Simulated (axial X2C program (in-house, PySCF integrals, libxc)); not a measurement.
**Working with the constants of AtS**

A bond curve at the PW91 level, with spin–orbit coupling, was computed with an axial X2C code built on PySCF integrals (basis At dyall-cv3z [12s14p10d5f1g], S dyall-av3z [9s8p3d2f] (cores contracted in-house)) for the state Ω = 3/2 (⟨Sz⟩ = 0.51, ⟨Lz⟩ = 0.99 at PW91). Its fit gives Re = 2.4420 Å, ωe = 349.5 cm⁻¹, ωexe = 1.24 cm⁻¹ and αe = 4.536e-04 cm⁻¹; the masses are 209.9871 and 31.9721 u. Two-component means X2C with spin–orbit coupling and atomic mean-field Coulomb and Gaunt terms.

(1) Find the reduced mass, Be and the force constant.

(2) Estimate De from a Morse curve and compare with the computed well depth of 2.369 eV to At + S.

(3) Estimate the centrifugal constant by the Kratzer relation.

(4) Where do the fundamental and the first overtone lie?

(5) A Morse curve ties αe to the other constants (Pekeris). How well does that hold?

One determinant describes the state; a PBE0 search over occupations chose it and may have missed a lower one. De is counted from the lowest determinant-based energies of the atoms at the same level, without counterpoise correction. Density functionals use the spin component along the axis (collinear). The 2c atoms are single determinants rather than J levels; their spin–orbit lowering is only partly caught, and De is too large by that part. This holds for PW91. The functionals have no current-density term, which raises determinants with orbital currents, atoms included. Other states lie close and PBE0, whose exact exchange favours high spin, may order them wrongly; the determinant shown need not be the ground state. The nearest other 2c determinant of the search, Ω = 1/2, lies 0.52 eV up at the distance of the search.

## Answers

(1) From the PW91 values: μ = 27.7474 u. Be = 16.8576/(μ Re²) = 0.1019 cm⁻¹. k = 5.8918×10⁻⁷ μ ωe² = 2 mdyn/Å.

(2) De(Morse) = ωe²/(4ωexe) = 3.053 eV against 2.369 eV computed, a ratio of 1.29. The extrapolation overshoots: the well softens faster than a Morse curve, or the lowest atomic limit lies below the one to which the curve heads.

(3) D = 4Be³/ωe² = 3.46e-08 cm⁻¹.

(4) ν(1←0) = ωe − 2ωexe = 347.0 cm⁻¹; ν(2←0) = 2ωe − 6ωexe = 691.6 cm⁻¹.

(5) αe(Morse) = 6Be²/ωe × (√(ωexe/Be) − 1) = 4.435e-04 cm⁻¹; the PW91 curve gives 4.536e-04 cm⁻¹, a ratio of 0.98.

Cost: the run behind this (2 atoms in its input) took 3.8 s of wall time on one thread of Arm Neoverse V1. The host was shared with other jobs.
